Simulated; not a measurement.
Task: Charge is removed step by step from the 5p3/2 level of neutral neptunium, starting from [Kr] 4d10 4f14 5s2 5p(1/2: 2, 3/2: 4) 5d10 5f4 6s2 6p6 6d1 7s2. All-electron calculation, Dirac Kohn-Sham, PBE, spin-unpolarised, spherical densities, finite nucleus; open shells fill j = l - 1/2 first; Fermi nuclear charge, rms radius 5.7436 fm. Program: a radial shooting solver on a logarithmic mesh with Libxc functionals. At the starting occupation the eigenvalue is -201.55 eV. Estimate the energy to remove one whole electron from this level, the eigenvalue at the end, and how far E(n) bends from a straight line.

Result: Delta-SCF 209.51 eV; final eigenvalue -217.94 eV; the deviation from the straight line is -2.053 eV at 0.5 electron removed, the largest on the grid computed. Slater's transition state (half an electron removed) gives 209.39 eV. Integrating minus the eigenvalue over the occupation (Janak's theorem) gives 209.51 eV. The mean slope of the eigenvalue, de/dn, is 16.4 eV per electron.

Timing: 9 timed runs behind this needed 0.27 to 0.28 s of wall time each (median 0.28 s), on one thread (processor not recorded).
